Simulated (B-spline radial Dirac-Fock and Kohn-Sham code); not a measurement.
# Elastic scattering of 300 keV electrons by neutral protactinium

Calculated with a radial finite-basis atomic code, using relativistic (Dirac) partial waves in the static field of the Dirac-Fock atom with Furness-McCarthy exchange, without polarisation or absorption potentials.

```
θ (°)  dσ/dΩ (a₀²/sr)  Sherman function
    0            3140             0.000
    1             110             0.000
    2            16.4             0.000
    3            4.70             0.000
    5           0.872             0.000
    7           0.274             0.001
   10          0.0765             0.002
   15          0.0176             0.005
   20         0.00618             0.010
   25         0.00275             0.016
   30         0.00145             0.020
   40        0.000563             0.014
   50        0.000286            -0.014
   60        0.000170            -0.064
   70        0.000111            -0.129
   80        7.67e-05            -0.205
   90        5.53e-05            -0.287
  100        4.10e-05            -0.370
  110        3.11e-05            -0.449
  120        2.41e-05            -0.515
  130        1.90e-05            -0.556
  140        1.54e-05            -0.560
  150        1.28e-05            -0.509
  160        1.11e-05            -0.394
  170        1.01e-05            -0.217
  180        9.81e-06             0.000
```

Problem. What integrated cross sections go with this distribution?

Solution. The total elastic cross section is 0.649 a₀², the first transport cross section 0.00130 a₀² and the second, weighted with (3/2) sin²θ, 0.00303 a₀². The mean deflection is ⟨1 − cos θ⟩ = 0.00201, and 0.026 % of the collisions scatter beyond 90°.
